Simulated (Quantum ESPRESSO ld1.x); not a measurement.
Values are calculated unless marked as measured or tabulated.
Rn III, configuration [Hg] 6p3 5f1 (not the ground configuration). Code: ld1.x of Quantum ESPRESSO 7.5. Model: Dirac Kohn-Sham, PBE, spin-unpolarised, spherical densities, point nucleus; open shells are shared between the two j in proportion to 2j + 1.

Normalised radial functions P(r) = r R(r) (large component), r in bohr:

```
   r/bohr * 6d3/2 (the largest magnitude, 0.605, reaches the edge; | marks zero)
 0.003365                             *
 0.003917                             *
 0.004597                             *
 0.005395                             *
 0.006331                             *
 0.007429                             *
 0.008718                             *
  0.01023                             *
  0.01201                             *
  0.01398                             *
   0.0164                             *
  0.01925                             |*
  0.02259                             |*
  0.02651                             |*
  0.03111                             |*
   0.0365                             | *
  0.04284                             | *
  0.04987                             |  *
  0.05852                             |   *
  0.06868                             |    *
  0.08059                             |    *
  0.09458                             |    *
    0.111                             |    *
   0.1302                             |  *
   0.1528                             |*
   0.1779                            *|
   0.2088                         *   |
    0.245                       *     |
   0.2876                      *      |
   0.3374                      *      |
    0.396                         *   |
   0.4647                             *
   0.5453                             |    *
   0.6349                             |        *
    0.745                             |           *
   0.8743                             |           *
    1.026                             |        *
    1.204                             |  *
    1.413                         *   |
    1.658                 *           |
    1.946          *                  |
    2.265     *                       |
    2.658  *                          |
    3.119  *                          |
    3.661     *                       |
    4.296         *                   |
    5.041               *             |
    5.916                    *        |
    6.942                        *    |
    8.082                           * |
    9.484                            *|
    11.13                             *
    13.06                             *
```

6d3/2 (empty): eigenvalue -11.871 eV, 3 radial nodes at r = 0.168, 0.462, 1.29 bohr, <r> = 3.37 bohr, 90 % of the charge inside 4.99 bohr.

The calculation behind this needed 0.99 s (wall time) on one thread (processor not recorded).
